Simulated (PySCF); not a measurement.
Unrelated species, one level of theory. Level of theory: TDDFT PBE0/def2-SVPD, vertical, gas phase, core orbitals frozen in the response in PySCF 2.14.0, density-fitted response routines. Geometries: GFN2-xTB; one conformer of each isolated species. Triplets are in the Tamm–Dancoff approximation. 'Strongest' means the level of largest summed f among the lowest 6 singlets; it needn't be the same kind of state in each.

Question: Rank by computed lowest singlet excitation energy, lowest first.
A. `C#C[C@@H]1C/C1=C\Cl`
B. `N#C[C@H]1CC/C(=C\Cl)C1`
C. `Clc1ccccc1`
D. `OC[C@@H]1CCO1`
E. `NCc1cccc(Cl)c1`
F. `CC#CC1=C(Cl)C1`
G. `C=N/C=C/F`
H. `[H]/N=C\C(=C)F`

Answer: H (4.34 eV), G (4.60 eV), F (4.84 eV), E (5.13 eV), C (5.34 eV), A (5.90 eV), B (6.31 eV), D (6.84 eV).

| SMILES | S1 (eV) | T1 (eV) | α (au) | LUMO (eV) | f (strongest) | strongest (eV) | S1 mainly |
| --- | --- | --- | --- | --- | --- | --- | --- |
| [H]/N=C\C(=C)F | 4.34 | 3.21 | 45.5 | -1.92 | 0.21 | 5.55 | H-1→L (99%) |
| C=N/C=C/F | 4.60 | 3.25 | 50.5 | -1.27 | 0.50 | 5.82 | H-1→L (99%) |
| CC#CC1=C(Cl)C1 | 4.84 | 3.04 | 93.7 | -1.02 | 0.30 | 4.91 | H-1→L (98%) |
| NCc1cccc(Cl)c1 | 5.13 | 3.97 | 103.8 | -0.67 | 0.11 | 5.95 | H→L (68%) |
| Clc1ccccc1 | 5.34 | 4.05 | 80.7 | -0.60 | 0.59 | 6.93 | H→L (68%) |
| C#C[C@@H]1C/C1=C\Cl | 5.90 | 4.16 | 84.6 | -0.47 | 0.18 | 6.53 | H-1→L (52%) |
| N#C[C@H]1CC/C(=C\Cl)C1 | 6.31 | 3.96 | 97.5 | -0.49 | 0.29 | 6.31 | H→L (85%) |
| OC[C@@H]1CCO1 | 6.84 | 6.60 | 54.9 | 0.66 | 0.03 | 7.83 | H→L (88%) |

H and L stand for HOMO and LUMO.

Mean S1 by what the SMILES shows (count): an aromatic ring 5.24 eV (2); a double or triple bond but no aromatic ring 5.20 eV (5).

Without π bonds the low states may be Rydberg-like; a valence basis with one diffuse set may place them up to an eV too high.

Timing: 8 timed runs behind this (TDDFT PBE0/def2-SVPD; inputs of 9 to 17 atoms) took 14 to 52 s of wall time each (median 23 s), on one thread of various AMD EPYC, Arm Neoverse and Intel Xeon processors. The hosts were shared with other jobs, which can slow a run.
